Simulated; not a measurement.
Results of a calculation; reference values are marked as such.
Species: Zr3+. Configuration: [Ar] 3d10 4s2 4p5.5 4d1 5p0.5 (fractional occupations, a model configuration).

Level of theory: scalar-relativistic Kohn-Sham, revPBE, spin-polarised, spherical densities, finite nucleus; open shells are filled with parallel spins first (spin-orbit coupling, left out, can overturn this in heavy ions); Fermi nuclear charge, rms radius 4.2694 fm (a radial shooting solver on a logarithmic mesh with Libxc functionals).

Energy parts (hartree):
part                       energy
total                 -3596.38801
kinetic                3697.92366
electron-nucleus      -8616.66908
Hartree                1435.54805
exchange-correlation   -113.19063

Orbitals (lengths in bohr, moments of r in powers of bohr; r(max) is where P^2 peaks):
orbital,occ.,eigenvalue (hartree),r(max),<r>,<1/r>
1s up,1,-656.2768,0.02414,0.03706,41.26
1s down,1,-656.2740,0.02414,0.03706,41.26
2s up,1,-91.96433,0.1369,0.1626,9.251
2s down,1,-91.95848,0.1369,0.1626,9.251
2p up,3,-82.13041,0.1095,0.1417,9.013
2p down,3,-82.12447,0.1095,0.1417,9.013
3s up,1,-16.06240,0.4081,0.4582,3.141
3s down,1,-16.05700,0.4082,0.4582,3.141
3p up,3,-12.85849,0.4022,0.4619,2.982
3p down,3,-12.85235,0.4023,0.4618,2.982
3d up,5,-7.60461,0.3474,0.4521,2.741
3d down,5,-7.59658,0.3475,0.4519,2.742
4s up,1,-3.14856,1.074,1.196,1.130
4s down,1,-3.09745,1.071,1.192,1.135
4p up,3,-2.31871,1.168,1.327,1.004
4p down,2.5,-2.26386,1.165,1.324,1.008
4d up,1,-1.15248,1.463,1.767,0.7387
4d down,0,-1.09605,1.459,1.776,0.7366
5p up,0.5,-0.75273,3.048,3.305,0.3942

The highest occupied level is 5p up at -20.483 eV. The configuration is held as typed, so some empty levels lie below it. Spin moment in Bohr magnetons: 2.

The calculation behind this took 0.19 s on one thread (processor not recorded).
